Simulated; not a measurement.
By single points with B3LYP-D3(BJ)/def2-TZVP this is an excited spin state. This state lies 2.04 eV above the relaxed state of multiplicity 1.

Species: B2H8N4 (charge 0, multiplicity 3), formula H₈B₂N₄.

**Question.** How many basis functions does frozen-core CCSD(T)/def2-TZVPP // PBE0-D3(BJ)/def2-TZVP use, how many core orbitals are frozen, and how many electrons are correlated?

**Answer.** 298 basis functions and 6 frozen orbitals, which leaves 34 correlated electrons. Core time is of the order of hours.
